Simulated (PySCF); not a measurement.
## NMR parameters of trans-RuI2(CO)4

trans-RuI2(CO)4, C4I2O4Ru, point group D4h.

Geometry:
```json
{"atom": "Ru1", "x (Å)": "0.008", "y (Å)": "-0.008", "z (Å)": "0.003"}
{"atom": "I2", "x (Å)": "0.061", "y (Å)": "-0.004", "z (Å)": "2.725"}
{"atom": "I3", "x (Å)": "-0.045", "y (Å)": "-0.008", "z (Å)": "-2.719"}
{"atom": "C4", "x (Å)": "1.962", "y (Å)": "-0.020", "z (Å)": "-0.035"}
{"atom": "O5", "x (Å)": "3.094", "y (Å)": "-0.027", "z (Å)": "-0.057"}
{"atom": "C6", "x (Å)": "-1.946", "y (Å)": "0.004", "z (Å)": "0.034"}
{"atom": "O7", "x (Å)": "-3.077", "y (Å)": "0.010", "z (Å)": "0.050"}
{"atom": "C8", "x (Å)": "0.021", "y (Å)": "1.947", "z (Å)": "0.002"}
{"atom": "O9", "x (Å)": "0.031", "y (Å)": "3.078", "z (Å)": "0.001"}
{"atom": "C10", "x (Å)": "-0.002", "y (Å)": "-1.963", "z (Å)": "0.010"}
{"atom": "O11", "x (Å)": "-0.008", "y (Å)": "-3.094", "z (Å)": "0.016"}
```

GIAO calculations in PySCF on the PBE0-D3(BJ)/def2-SVP structure: isolated species, scalar relativity only through the core potential, equivalent atoms averaged; basis pcSseg-1 (def2-TZVP on I, def2-TZVP on Ru).

Q: Give the isotropic shieldings (ppm) with PBE0, wB97X-D.

A: 
```
             atoms             environment   PBE0  wB97X-D
      O5/O7/O9/O11      oxygen bonded to C  -95.4    -98.7
      C4/C6/C8/C10  carbon bonded to O, Ru  -27.9    -30.6
HOMO–LUMO gap (eV)                       –   4.36     7.78
```

Q: And the chemical shifts, against references computed in the same way?

A: 
```
       atoms  nucleus, reference   PBE0  wB97X-D
O5/O7/O9/O11            ¹⁷O, H2O  430.0    431.9
C4/C6/C8/C10            ¹³C, TMS  212.3    215.1
```

Q: Which part of the shielding of O5/O7/O9/O11 depends on the functional?

A: Diamagnetic: PBE0 399, wB97X-D 400 ppm; paramagnetic: PBE0 -495, wB97X-D -498 ppm. The diamagnetic part, set mainly by inner electrons, hardly moves; the paramagnetic part goes with low-lying magnetically allowed excitations and carries the spread.

I, Ru is described by an effective core potential, so it has no shielding of its own here; spin–orbit effects on the atoms bonded to it, which can be large, are absent, and the values of these neighbours are rough. Unscaled 17O shifts of doubly bonded oxygen tend to come out too high, by tens of ppm or more. Experimental scales use liquid or dissolved standards, which lie at an offset from isolated H2O (liquid H2O: subtract about 36 ppm).

Of two timed runs behind this (inputs of 11 atoms), the shorter needed 1.9 min of wall time and the longer 2 min, on one thread of Arm Neoverse V1. The hosts were shared, so the times are rough.
